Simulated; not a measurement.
C2H6GaI⁺, that is GaMe2I with one electron fewer, relaxed as a doublet with UKS r2SCAN-D4/def2-SVP, starting from the r2SCAN-D4/def2-SVP geometry of the neutral singlet. Force threshold 0.02 eV/Å.

In the def2 sets I takes a core potential; there is no spin–orbit coupling. The relaxation made no stability test and no search for a lower SCF solution.

Start:

```xyz
10

Ga   -0.3136    0.0532   -0.4263
C     1.2620    1.2127   -0.3862
H     2.1761    0.5979   -0.4347
H     1.2950    1.7766    0.5605
H     1.2656    1.9198   -1.2272
C    -0.8896   -1.2778    0.8871
H    -1.1777   -0.7701    1.8226
H    -0.0608   -1.9639    1.1269
H    -1.7476   -1.8601    0.5234
I    -1.8093    0.3118   -2.4460
```

Q: Estimate the energy that the relaxation releases and the steps that it takes.

A: 6.2 kJ/mol, in 13 steps; 44 s on 4 threads of Arm Neoverse V1 on a shared host. The force fell under the threshold at step 8, but the optimiser went on. No frequencies were taken in this run, so the end may be a saddle point.

Q: Does the start keep its bonding?

A: By distances, no bond broke or formed. The bond that changes most is Ga1–I10, from 2.53 to 2.49 Å (atoms count from 1).

Q: Predict the relaxed structure.

A: 
Cartesian coordinates in Å:
```
Ga -0.3721 0.0642 -0.4985
C 1.2883 1.1650 -0.3750
H 2.0950 0.4844 -0.6893
H 1.3830 1.4452 0.6836
H 1.1919 2.0313 -1.0411
C -0.8762 -1.2386 0.9239
H -1.4036 -0.6354 1.6794
H 0.0666 -1.6454 1.3148
H -1.5243 -2.0068 0.4831
I -1.8485 0.3359 -2.4809
```
Bond lengths: 2 × C–Ga 1.99 to 2.00 Å; 1 × Ga–I 2.49 Å; 6 × C–H 1.10 Å.
